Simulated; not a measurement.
Species: Si29H30(OCH3)6 nanodot, groups spread as far apart as possible, charge 0, multiplicity 1, gas phase. Level: PBE0-D3(BJ)/def2-SVP // PBE-D3(BJ)/def2-SVP.  1 Ha = 27.2114 eV.

```tsv
state (all at the geometry of the parent)	total energy (Ha)
parent, N electrons	-9097.54330
N − 1 electrons	-9097.26354
N + 1 electrons	-9097.58445
```

Q: Work out the vertical ionisation energy, the vertical electron affinity, and from them the chemical potential μ = −(IE + EA)/2, the hardness η = IE − EA and the electrophilicity μ²/(2η).

A: IE = E(N − 1) − E(N) = 0.27976 Ha = 7.61 eV. EA = E(N) − E(N + 1) = 0.04115 Ha = 1.12 eV. Both are measured against an electron at rest far away. Fundamental gap IE − EA = 6.49 eV. The basis has no diffuse functions, which puts the anion too high, so the affinity is too small and the gap too large. μ = −(7.61 + 1.12)/2 = -4.37 eV. η = 6.49 eV. μ²/(2η) = 1.47 eV.
